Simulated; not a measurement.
The seaborgium ion Sg+, 105 electrons, occupied as [Rn] 5f14 6d3.5 7s1.5 (fractional occupations, a model configuration).

Method: scalar-relativistic Kohn-Sham, r2SCAN, spin-unpolarised, spherical densities, finite nucleus; meta-GGA in the generalised Kohn-Sham scheme; Fermi nuclear charge, rms radius 5.97 fm (estimated from 0.836 A^(1/3) + 0.57 fm); computed with a radial shooting solver on a logarithmic mesh with Libxc functionals.

Energy parts (hartree):
total: -40459.1054
kinetic: 51261.1347
electron-nucleus: -105750.0379
Hartree: 14643.5501
exchange-correlation: -613.7523

Orbitals (lengths in bohr, moments of r in powers of bohr; r(max) is where P^2 peaks):
orbital,occ.,eigenvalue (hartree),r(max)
1s,2,-6095.936,0.006074
2s,2,-1210.122,0.03812
2p,6,-943.1554,0.03432
3s,2,-319.9118,0.1093
3p,6,-247.8534,0.1160
3d,10,-198.6850,0.09582
4s,2,-88.82679,0.2424
4p,6,-65.39673,0.2664
4d,10,-46.57067,0.2690
4f,14,-28.32040,0.2286
5s,2,-21.81071,0.4887
5p,6,-14.21225,0.5522
5d,10,-7.55029,0.6104
5f,14,-1.42606,0.7019
6s,2,-3.69969,1.001
6p,6,-1.83120,1.218
6d,3.5,-0.41759,1.700
7s,1.5,-0.51244,2.470

The highest occupied level is 6d at -11.363 eV. Summed over all electrons, <r^2> = 71.24 bohr^2, which gives a Langevin (diamagnetic) susceptibility term of -56.4 x 10^-6 cm^3/mol. The electron density at the nucleus is 2.34e+07 e/bohr^3 (large components only). The density falls to 0.001 e/bohr^3 at r = 4.42 bohr.

Time and hardware: the calculation behind this took 0.14 s of wall time on one thread (processor not recorded).
